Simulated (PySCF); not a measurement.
H$_{4}$Al$_{2}$F$_{2}$O$_{4}$, singlet, at a GFN2-xTB geometry (such geometries of metal compounds can be far from the true shape); PySCF with M062X/3-21G.

Here is a job for PySCF.
```python
from pyscf import gto, scf, dft

mol = gto.M(
    atom='''
Al    1.358020    0.016344   -0.020348
Al   -1.358020   -0.016344    0.020348
F    -0.014347    1.198375    0.005026
O     2.078310    0.018844    1.439716
H     2.366784    0.018540    2.335719
O     2.099921    0.031324   -1.474363
H     2.179782    0.036220   -2.413604
F     0.014347   -1.198375   -0.005026
O    -2.099921   -0.031324    1.474363
H    -2.179782   -0.036220    2.413604
O    -2.078310   -0.018844   -1.439716
H    -2.366784   -0.018540   -2.335719
''',
    basis='3-21g',
    charge=0,
    spin=0,
    verbose=4,
)

mf = dft.RKS(mol)
mf.xc = 'm062x'
mf.diis = False
mf.max_cycle = 100
mf.kernel()
mf.analyze()
```

Problem. What does PySCF print? Leave out banner, timings and long lists.

Solution. 
```
PySCF version 2.14.0

[INPUT] verbose = 4
[INPUT] num. atoms = 12
[INPUT] num. electrons = 80
[INPUT] charge = 0
[INPUT] spin (= nelec alpha-beta = 2S) = 0
[INPUT] symmetry False subgroup None
[INPUT] Mole.unit = angstrom
[INPUT] Symbol           X                Y                Z      unit          X                Y                Z       unit  Magmom
[...]
nuclear repulsion = 600.159584723163
number of shells = 52
number of NR pGTOs = 156
number of NR cGTOs = 88
basis = 3-21g
ecp = {}

******** <class 'pyscf.dft.rks.RKS'> ********
method = RKS
initial guess = minao
damping factor = 0
level_shift factor = 0
DIIS disabled
SCF conv_tol = 1e-09
SCF conv_tol_grad = None
SCF max_cycles = 100
direct_scf = True
direct_scf_tol = 1e-13
XC library pyscf.dft.libxc version 7.1.2
    S. Lehtola, C. Steigemann, M. J. T. Oliveira, and M. A. L. Marques,  SoftwareX 7, 1–5 (2018)
XC functionals = m062x
    Y. Zhao and D. G. Truhlar,  Theor. Chem. Acc. 120, 215 (2008)
    Y. Zhao and D. G. Truhlar,  Theor. Chem. Acc. 120, 215 (2008)
radial grids:
    Treutler-Ahlrichs [JCP 102, 346 (1995); DOI:10.1063/1.469408] (M4) radial grids

becke partition: Becke, JCP 88, 2547 (1988); DOI:10.1063/1.454033
pruning grids: <function nwchem_prune>
grids dens level: 3
symmetrized grids: False
atomic radii adjust function: <function treutler_atomic_radii_adjust>
small_rho_cutoff = 0
Set gradient conv threshold to 3.16228e-05
Initial guess from minao.
tot grids = 162448
init E= -982.883072457818
[...]
cycle= 1 E= -982.393106740939  delta_E= 0.49  |g|= 1.16  |ddm|=  3.1
[...]
cycle= 2 E= -982.390711331129  delta_E= 0.0024  |g|= 1.21  |ddm|= 1.65
[...]
cycle= 3 E= -982.361078488556  delta_E= 0.0296  |g|= 1.32  |ddm|= 1.55
[...]
cycle= 4 E= -982.30999402512  delta_E= 0.0511  |g|= 1.39  |ddm|= 1.72
[...]
cycle= 5 E= -982.261697707962  delta_E= 0.0483  |g|= 1.55  |ddm|= 1.84
[...]
cycle= 6 E= -982.17283674283  delta_E= 0.0889  |g|= 1.65  |ddm|= 2.08
[...]
cycle= 7 E= -982.095731571354  delta_E= 0.0771  |g|= 1.88  |ddm|= 2.23
[...]
cycle= 8 E= -981.940220912826  delta_E= 0.156  |g|= 2.02  |ddm|= 2.57
[...]
cycle= 9 E= -981.81641780517  delta_E= 0.124  |g|= 2.33  |ddm|= 2.77
[...]
cycle= 10 E= -981.532885709035  delta_E= 0.284  |g|= 2.54  |ddm|= 3.27
[...]
cycle= 11 E= -981.32676615115  delta_E= 0.206  |g|= 2.96  |ddm|= 3.53
[...]
cycle= 12 E= -980.758459831119  delta_E= 0.568  |g|= 3.26  |ddm|= 4.32
[...]
cycle= 13 E= -980.372640123637  delta_E= 0.386  |g|= 3.89  |ddm|= 4.65
[...]
cycle= 14 E= -978.946898541969  delta_E= 1.43  |g|= 4.43  |ddm|= 6.11
[...]
cycle= 15 E= -969.709725755491  delta_E= 9.24  |g|= 7.03  |ddm|= 8.76
[...]
cycle= 16 E= -943.035812207536  delta_E= 26.7  |g|=   11  |ddm|= 14.4
[...]
cycle= 17 E= -888.607770439706  delta_E= 54.4  |g|= 10.3  |ddm|=   18
[...]
cycle= 18 E= -849.247694303737  delta_E= 39.4  |g|= 12.2  |ddm|= 31.9
[...]
cycle= 19 E= -860.292313870008  delta_E=  -11  |g|= 17.5  |ddm|= 32.4
[...]
cycle= 20 E= -829.039485088979  delta_E= 31.3  |g|= 9.12  |ddm|= 38.1
[...]
cycle= 21 E= -808.368205363437  delta_E= 20.7  |g|= 19.6  |ddm|= 39.6
[...]
cycle= 22 E= -829.384384806384  delta_E=  -21  |g|= 8.61  |ddm|= 35.8
[...]
cycle= 23 E= -762.634875137852  delta_E= 66.7  |g|= 15.6  |ddm|= 38.2
[...]
cycle= 24 E= -829.117268427147  delta_E= -66.5  |g|= 8.42  |ddm|= 38.1
[...]
cycle= 25 E= -762.393517031313  delta_E= 66.7  |g|= 15.4  |ddm|= 38.1
[...]
cycle= 26 E= -829.107642902959  delta_E= -66.7  |g|= 8.41  |ddm|= 38.1
[...]
cycle= 27 E= -762.396928712015  delta_E= 66.7  |g|= 15.4  |ddm|= 38.1
[...]
cycle= 28 E= -829.106418706792  delta_E= -66.7  |g|= 8.41  |ddm|= 38.1
[...]
cycle= 29 E= -762.397877588326  delta_E= 66.7  |g|= 15.4  |ddm|= 38.1
[...]
cycle= 30 E= -829.106231748667  delta_E= -66.7  |g|= 8.41  |ddm|= 38.1
[...]
cycle= 31 E= -762.398033311252  delta_E= 66.7  |g|= 15.4  |ddm|= 38.1
[...]
cycle= 32 E= -829.10620245285  delta_E= -66.7  |g|= 8.41  |ddm|= 38.1
[...]
cycle= 33 E= -762.398057923958  delta_E= 66.7  |g|= 15.4  |ddm|= 38.1
[...]
cycle= 34 E= -829.106197846356  delta_E= -66.7  |g|= 8.41  |ddm|= 38.1
[...]
cycle= 35 E= -762.398061798391  delta_E= 66.7  |g|= 15.4  |ddm|= 38.1
[...]
cycle= 36 E= -829.106197121692  delta_E= -66.7  |g|= 8.41  |ddm|= 38.1
[...]
cycle= 37 E= -762.398062407985  delta_E= 66.7  |g|= 15.4  |ddm|= 38.1
[...]
cycle= 38 E= -829.106197007686  delta_E= -66.7  |g|= 8.41  |ddm|= 38.1
[...]
cycle= 39 E= -762.398062503885  delta_E= 66.7  |g|= 15.4  |ddm|= 38.1
[...]
cycle= 40 E= -829.10619698975  delta_E= -66.7  |g|= 8.41  |ddm|= 38.1
[...]
cycle= 41 E= -762.39806251898  delta_E= 66.7  |g|= 15.4  |ddm|= 38.1
[...]
cycle= 42 E= -829.106196986933  delta_E= -66.7  |g|= 8.41  |ddm|= 38.1
[...]
cycle= 43 E= -762.398062521356  delta_E= 66.7  |g|= 15.4  |ddm|= 38.1
[...]
cycle= 44 E= -829.106196986487  delta_E= -66.7  |g|= 8.41  |ddm|= 38.1
[...]
cycle= 45 E= -762.398062521722  delta_E= 66.7  |g|= 15.4  |ddm|= 38.1
[...]
cycle= 46 E= -829.106196986419  delta_E= -66.7  |g|= 8.41  |ddm|= 38.1
[...]
cycle= 47 E= -762.398062521784  delta_E= 66.7  |g|= 15.4  |ddm|= 38.1
[...]
cycle= 48 E= -829.106196986404  delta_E= -66.7  |g|= 8.41  |ddm|= 38.1
[...]
cycle= 49 E= -762.398062521793  delta_E= 66.7  |g|= 15.4  |ddm|= 38.1
[...]
cycle= 50 E= -829.1061969864  delta_E= -66.7  |g|= 8.41  |ddm|= 38.1
[...]
cycle= 51 E= -762.398062521793  delta_E= 66.7  |g|= 15.4  |ddm|= 38.1
[...]
cycle= 52 E= -829.106196986397  delta_E= -66.7  |g|= 8.41  |ddm|= 38.1
[...]
cycle= 53 E= -762.398062521793  delta_E= 66.7  |g|= 15.4  |ddm|= 38.1
[...]
cycle= 54 E= -829.106196986401  delta_E= -66.7  |g|= 8.41  |ddm|= 38.1
[...]
cycle= 55 E= -762.398062521793  delta_E= 66.7  |g|= 15.4  |ddm|= 38.1
[...]
cycle= 56 E= -829.106196986401  delta_E= -66.7  |g|= 8.41  |ddm|= 38.1
[...]
cycle= 57 E= -762.398062521792  delta_E= 66.7  |g|= 15.4  |ddm|= 38.1
[...]
cycle= 58 E= -829.1061969864  delta_E= -66.7  |g|= 8.41  |ddm|= 38.1
[...]
cycle= 59 E= -762.398062521794  delta_E= 66.7  |g|= 15.4  |ddm|= 38.1
[...]
cycle= 60 E= -829.1061969864  delta_E= -66.7  |g|= 8.41  |ddm|= 38.1
[...]
cycle= 61 E= -762.398062521793  delta_E= 66.7  |g|= 15.4  |ddm|= 38.1
[...]
cycle= 62 E= -829.106196986403  delta_E= -66.7  |g|= 8.41  |ddm|= 38.1
[...]
cycle= 63 E= -762.398062521792  delta_E= 66.7  |g|= 15.4  |ddm|= 38.1
[...]
cycle= 64 E= -829.106196986399  delta_E= -66.7  |g|= 8.41  |ddm|= 38.1
[...]
cycle= 65 E= -762.398062521793  delta_E= 66.7  |g|= 15.4  |ddm|= 38.1
[...]
cycle= 66 E= -829.106196986401  delta_E= -66.7  |g|= 8.41  |ddm|= 38.1
[...]
cycle= 67 E= -762.398062521795  delta_E= 66.7  |g|= 15.4  |ddm|= 38.1
[...]
cycle= 68 E= -829.106196986399  delta_E= -66.7  |g|= 8.41  |ddm|= 38.1
[...]
cycle= 69 E= -762.398062521795  delta_E= 66.7  |g|= 15.4  |ddm|= 38.1
[...]
cycle= 70 E= -829.106196986401  delta_E= -66.7  |g|= 8.41  |ddm|= 38.1
[...]
cycle= 71 E= -762.398062521792  delta_E= 66.7  |g|= 15.4  |ddm|= 38.1
[...]
cycle= 72 E= -829.1061969864  delta_E= -66.7  |g|= 8.41  |ddm|= 38.1
[...]
cycle= 73 E= -762.398062521794  delta_E= 66.7  |g|= 15.4  |ddm|= 38.1
[...]
cycle= 74 E= -829.106196986399  delta_E= -66.7  |g|= 8.41  |ddm|= 38.1
[...]
cycle= 75 E= -762.398062521793  delta_E= 66.7  |g|= 15.4  |ddm|= 38.1
[...]
cycle= 76 E= -829.106196986401  delta_E= -66.7  |g|= 8.41  |ddm|= 38.1
[...]
cycle= 77 E= -762.398062521795  delta_E= 66.7  |g|= 15.4  |ddm|= 38.1
[...]
cycle= 78 E= -829.106196986402  delta_E= -66.7  |g|= 8.41  |ddm|= 38.1
[...]
cycle= 79 E= -762.398062521794  delta_E= 66.7  |g|= 15.4  |ddm|= 38.1
[...]
cycle= 80 E= -829.106196986401  delta_E= -66.7  |g|= 8.41  |ddm|= 38.1
[...]
cycle= 81 E= -762.398062521794  delta_E= 66.7  |g|= 15.4  |ddm|= 38.1
[...]
cycle= 82 E= -829.106196986403  delta_E= -66.7  |g|= 8.41  |ddm|= 38.1
[...]
cycle= 83 E= -762.398062521792  delta_E= 66.7  |g|= 15.4  |ddm|= 38.1
[...]
cycle= 84 E= -829.106196986399  delta_E= -66.7  |g|= 8.41  |ddm|= 38.1
[...]
cycle= 85 E= -762.398062521792  delta_E= 66.7  |g|= 15.4  |ddm|= 38.1
[...]
cycle= 86 E= -829.106196986401  delta_E= -66.7  |g|= 8.41  |ddm|= 38.1
[...]
cycle= 87 E= -762.398062521795  delta_E= 66.7  |g|= 15.4  |ddm|= 38.1
[...]
cycle= 88 E= -829.106196986401  delta_E= -66.7  |g|= 8.41  |ddm|= 38.1
[...]
cycle= 89 E= -762.398062521792  delta_E= 66.7  |g|= 15.4  |ddm|= 38.1
[...]
cycle= 90 E= -829.106196986402  delta_E= -66.7  |g|= 8.41  |ddm|= 38.1
[...]
cycle= 91 E= -762.398062521793  delta_E= 66.7  |g|= 15.4  |ddm|= 38.1
[...]
cycle= 92 E= -829.106196986403  delta_E= -66.7  |g|= 8.41  |ddm|= 38.1
[...]
cycle= 93 E= -762.398062521795  delta_E= 66.7  |g|= 15.4  |ddm|= 38.1
[...]
cycle= 94 E= -829.1061969864  delta_E= -66.7  |g|= 8.41  |ddm|= 38.1
[...]
cycle= 95 E= -762.398062521791  delta_E= 66.7  |g|= 15.4  |ddm|= 38.1
[...]
cycle= 96 E= -829.1061969864  delta_E= -66.7  |g|= 8.41  |ddm|= 38.1
[...]
cycle= 97 E= -762.398062521793  delta_E= 66.7  |g|= 15.4  |ddm|= 38.1
[...]
cycle= 98 E= -829.106196986401  delta_E= -66.7  |g|= 8.41  |ddm|= 38.1
[...]
cycle= 99 E= -762.398062521793  delta_E= 66.7  |g|= 15.4  |ddm|= 38.1
[...]
cycle= 100 E= -829.106196986401  delta_E= -66.7  |g|= 8.41  |ddm|= 38.1
SCF not converged.
SCF energy = -829.106196986401
**** SCF Summaries ****
Total Energy =                        -829.106196986400505
Nuclear Repulsion Energy =             600.159584723162766
One-electron Energy =                -2628.066435774195270
Two-electron Energy =                 1198.800654064631999
Two-electron Coulomb Energy =         1299.719321892699327
DFT Exchange-Correlation Energy =     -100.918667828067271
HOMO-LUMO gap [eV] =                    18.898446922617108
**** MO energy ****
[...]
 ** Mulliken pop on meta-lowdin orthogonal AOs  **
 ** Mulliken pop  **
 ** Mulliken atomic charges  **
charge of    0Al =     -5.09139
charge of    1Al =     -5.09139
charge of    2F =     -8.52415
charge of    3O =      5.81801
charge of    4H =      0.97959
charge of    5O =      5.84153
charge of    6H =      0.97641
charge of    7F =     -8.52415
charge of    8O =      5.84153
charge of    9H =      0.97641
charge of   10O =      5.81801
charge of   11H =      0.97959
Dipole moment(X, Y, Z, Debye):  0.00000, -0.00000, -0.00000
```

The run did not converge; its last values are not results.
